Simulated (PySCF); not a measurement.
Isomers of C3H12ClNSi2.

All values: PBE0/pcSseg-1 (PySCF) at GFN2-xTB geometries, gas phase, one conformer each.

Question: Rank by LUMO energy, highest first.
A. `[CH3:1][CH2:2][NH:3][SiH2:4][CH2:5][SiH2:6][Cl:7]` with C1–C2–N3–Si4 84°, C2–N3–Si4–C5 180°, N3–Si4–C5–Si6 -171°, Si4–C5–Si6–Cl7 -176°
B. `[CH3:1][CH:2]([CH3:3])[Si@H:4]([NH2:5])[SiH2:6][Cl:7]` with C1–C2–Si4–N5 172°, C2–Si4–N5–H -168° and 51°, C2–Si4–Si6–Cl7 165°
C. `[CH3:1][N:2]([CH3:3])[CH2:4][Si@@H:5]([SiH3:6])[Cl:7]` with C1–N2–C4–Si5 -163°, N2–C4–Si5–Si6 36°
D. `[CH3:1][CH:2]([CH3:3])[N:4]([SiH3:5])[SiH2:6][Cl:7]` with C1–C2–N4–Si5 102°, C2–N4–Si6–Cl7 152°
E. `[CH3:1][SiH2:2][N:3]([CH3:4])[Si@H:5]([CH3:6])[Cl:7]` with C1–Si2–N3–C4 -179°, Si2–N3–Si5–C6 -178°

Answer: E (0.87 eV), D (0.46 eV), A (0.15 eV), C (-0.32 eV), B (-0.55 eV).

Question: Rank by HOMO energy, lowest first.
A. `[CH3:1][CH:2]([CH3:3])[Si@@H:4]([Cl:5])[SiH2:6][NH2:7]` with C1–C2–Si4–Cl5 175°, C2–Si4–Si6–N7 -67°, Si4–Si6–N7–H 177° and -43°
B. `[CH3:1][N:2]([CH3:3])[CH2:4][Si@@H:5]([SiH3:6])[Cl:7]` with C1–N2–C4–Si5 -163°, N2–C4–Si5–Si6 36°
C. `[CH3:1][CH:2]([CH3:3])[NH:4][SiH2:5][SiH2:6][Cl:7]` with C1–C2–N4–Si5 85°, C2–N4–Si5–Si6 49°, N4–Si5–Si6–Cl7 -89°
D. `[CH3:1][N:2]([CH3:3])[SiH2:4][CH2:5][SiH2:6][Cl:7]` with C1–N2–Si4–C5 167°, N2–Si4–C5–Si6 -170°, Si4–C5–Si6–Cl7 66°
E. `[CH3:1][CH:2]([CH3:3])[N:4]([SiH3:5])[SiH2:6][Cl:7]` with C1–C2–N4–Si5 102°, C2–N4–Si6–Cl7 152°

Answer: A (-7.37 eV), E (-7.03 eV), C (-6.84 eV), B (-6.52 eV), D (-6.37 eV).

Question: Rank by dipole moment, lowest first.
A. `[CH3:1][SiH2:2][N:3]([CH3:4])[Si@H:5]([CH3:6])[Cl:7]` with C1–Si2–N3–C4 -179°, Si2–N3–Si5–C6 -178°
B. `[CH3:1][CH:2]([CH3:3])[N:4]([SiH3:5])[SiH2:6][Cl:7]` with C1–C2–N4–Si5 102°, C2–N4–Si6–Cl7 152°
C. `[CH3:1][CH2:2][N:3]([SiH3:4])[Si@H:5]([CH3:6])[Cl:7]` with C1–C2–N3–Si4 89°, C2–N3–Si5–C6 106°
D. `[CH3:1][CH2:2][NH:3][SiH2:4][CH2:5][SiH2:6][Cl:7]` with C1–C2–N3–Si4 84°, C2–N3–Si4–C5 180°, N3–Si4–C5–Si6 -171°, Si4–C5–Si6–Cl7 -176°
E. `[CH3:1][N:2]([CH3:3])[CH2:4][Si@@H:5]([SiH3:6])[Cl:7]` with C1–N2–C4–Si5 -163°, N2–C4–Si5–Si6 36°

Answer: C (1.50 D), A (1.81 D), B (2.30 D), E (2.47 D), D (2.65 D).

All values together:

```csv
SMILES,μ (D),HOMO (eV),LUMO (eV),lowest IAO charge (e),highest IAO charge (e),lowest Hirshfeld charge (e),highest Hirshfeld charge (e)
C[SiH2]N(C)[Si@H](C)Cl,1.81,-6.98,0.87,-0.778 (N),+1.033 (Si),-0.267 (N),+0.391 (Si)
CCC[Si@H](Cl)[SiH2]N,1.49,-7.30,-0.64,-0.837 (N),+0.629 (Si),-0.320 (N),+0.280 (Si)
CC(C)[Si@H](N)[SiH2]Cl,2.36,-7.32,-0.55,-0.839 (N),+0.755 (Si),-0.318 (N),+0.302 (Si)
CC(C)N[SiH2][SiH2]Cl,2.16,-6.84,-0.47,-0.673 (N),+0.603 (Si),-0.239 (N),+0.279 (Si)
CCN[SiH2]C[SiH2]Cl,2.65,-6.85,0.15,-0.846 (C),+0.892 (Si),-0.251 (C),+0.363 (Si)
CN(C)[SiH2]C[SiH2]Cl,2.57,-6.37,0.54,-0.848 (C),+0.886 (Si),-0.251 (C),+0.355 (Si)
CCN([SiH3])[Si@H](C)Cl,1.50,-6.94,0.48,-0.786 (N),+1.045 (Si),-0.264 (N),+0.395 (Si)
CC(C)[Si@@H](Cl)[SiH2]N,1.59,-7.37,-0.52,-0.839 (N),+0.626 (Si),-0.312 (N),+0.279 (Si)
CN(C)C[Si@@H]([SiH3])Cl,2.47,-6.52,-0.32,-0.424 (C),+0.651 (Si),-0.139 (Cl),+0.277 (Si)
CC(C)N([SiH3])[SiH2]Cl,2.30,-7.03,0.46,-0.793 (N),+0.911 (Si),-0.263 (N),+0.362 (Si)
```

Conformers: `[CH3:1][SiH2:2][N:3]([CH3:4])[Si@H:5]([CH3:6])[Cl:7]` with C1–Si2–N3–C4 -179°, Si2–N3–Si5–C6 -178°; `[CH3:1][CH2:2][CH2:3][Si@H:4]([Cl:5])[SiH2:6][NH2:7]` with C1–C2–C3–Si4 -60°, C2–C3–Si4–Cl5 -151°, C3–Si4–Si6–N7 88°, Si4–Si6–N7–H 40° and -179°; `[CH3:1][CH:2]([CH3:3])[Si@H:4]([NH2:5])[SiH2:6][Cl:7]` with C1–C2–Si4–N5 172°, C2–Si4–N5–H -168° and 51°, C2–Si4–Si6–Cl7 165°; `[CH3:1][CH:2]([CH3:3])[NH:4][SiH2:5][SiH2:6][Cl:7]` with C1–C2–N4–Si5 85°, C2–N4–Si5–Si6 49°, N4–Si5–Si6–Cl7 -89°; `[CH3:1][CH2:2][NH:3][SiH2:4][CH2:5][SiH2:6][Cl:7]` with C1–C2–N3–Si4 84°, C2–N3–Si4–C5 180°, N3–Si4–C5–Si6 -171°, Si4–C5–Si6–Cl7 -176°; `[CH3:1][N:2]([CH3:3])[SiH2:4][CH2:5][SiH2:6][Cl:7]` with C1–N2–Si4–C5 167°, N2–Si4–C5–Si6 -170°, Si4–C5–Si6–Cl7 66°; `[CH3:1][CH2:2][N:3]([SiH3:4])[Si@H:5]([CH3:6])[Cl:7]` with C1–C2–N3–Si4 89°, C2–N3–Si5–C6 106°; `[CH3:1][CH:2]([CH3:3])[Si@@H:4]([Cl:5])[SiH2:6][NH2:7]` with C1–C2–Si4–Cl5 175°, C2–Si4–Si6–N7 -67°, Si4–Si6–N7–H 177° and -43°; `[CH3:1][N:2]([CH3:3])[CH2:4][Si@@H:5]([SiH3:6])[Cl:7]` with C1–N2–C4–Si5 -163°, N2–C4–Si5–Si6 36°; `[CH3:1][CH:2]([CH3:3])[N:4]([SiH3:5])[SiH2:6][Cl:7]` with C1–C2–N4–Si5 102°, C2–N4–Si6–Cl7 152°.

Run times: 10 timed runs behind this (PBE0/pcSseg-1 NMR shielding; inputs of 19 atoms) took 35 to 79 s of wall time each (median 36 s), on one thread of Arm Neoverse N1 or Arm Neoverse V2. The hosts were shared with other jobs, which can slow a run.
